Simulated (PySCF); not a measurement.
Ligand exchange on a metal centre used in film growth or etching (Zr NH2-OCH3). Gas-phase values, no solvent. One relaxed conformer stands for each flexible species; it need not be the lowest. In the def2 sets, heavy atoms carry core potentials. All members: neutral, multiplicity 1. Level: B3LYP-D3(BJ)/def2-TZVP // PBE-D3(BJ)/def2-SVP (PySCF), beside PBE-D3(BJ)/def2-TZVP // PBE-D3(BJ)/def2-SVP (PySCF) at the same geometries. B3LYP has the VWN-RPA correlation part, as in Gaussian. 

| species | HOMO–LUMO gap, PBE (eV) | HOMO–LUMO gap, B3LYP-D3(BJ) (eV) |
|---|---|---|
| [Zr(NH2)2(OCH3)2] | 4.35 | 6.06 |
| [Zr(NH2)4] | 4.50 | 6.14 |
| [Zr(NH2)3(OCH3)] | 4.68 | 6.19 |
| [Zr(NH2)(OCH3)3] | 4.77 | withheld |
| [Zr(OCH3)4] | 5.47 | 7.17 |

Q: Fit y = a + b·x, y being the HOMO–LUMO gap at the first level, to the 4 complete rows by least squares, with x = the PBE value in eV. Give a, b and the rms residual, and predict the withheld value.

A: Means of the 4 rows: x̄ = 4.75, ȳ = 6.39 eV. Σ(x − x̄)² = 0.7458 and Σ(x − x̄)(y − ȳ) = 0.7701, so b = 1.033 and a = ȳ − b·x̄ = 1.483 eV. The rms residual is 0.078 eV. At x = 4.77 the line gives 6.41 eV. The run for [Zr(NH2)(OCH3)3] gave 6.33 eV, so the line is off by 0.08 eV, within twice the rms residual.

Codes: PySCF.
